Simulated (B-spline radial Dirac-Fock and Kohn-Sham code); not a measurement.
# Elastic scattering of 300 eV electrons by the free plutonium atom

The computed values come from a B-spline atomic structure program: relativistic (Dirac) partial waves in the static field of the Dirac-Fock atom with Furness-McCarthy exchange, without polarisation or absorption potentials.

```
θ (°)  dσ/dΩ (a₀²/sr)  Sherman function
    0             200             0.000
    1             195             0.000
    2             180            -0.001
    3             159            -0.002
    5             109            -0.003
    7            65.4            -0.005
   10            27.9            -0.009
   15            10.1             0.000
   20            7.44             0.030
   25            6.21             0.055
   30            4.29             0.078
   40           0.639             0.138
   50           0.520            -0.266
   60            1.64            -0.086
   70            1.22            -0.019
   80           0.228             0.173
   90          0.0782             0.079
  100           0.324            -0.158
  110           0.243            -0.274
  120           0.141            -0.268
  130           0.285            -0.004
  140           0.259             0.051
  150          0.0143             0.264
  160           0.260            -0.043
  170            1.15            -0.011
  180            1.68             0.000
```

Problem. What integrated cross sections go with this distribution?

Solution. The total elastic cross section is 20.2 a₀², the first transport cross section 5.08 a₀² and the second, weighted with (3/2) sin²θ, 7.52 a₀². The mean deflection is ⟨1 − cos θ⟩ = 0.252, and 7.8 % of the collisions scatter beyond 90°.

On this grid of angles the cross section has minima near 50°, 90°, 120°, 150°, from interference among the few low partial waves with large phase shifts.
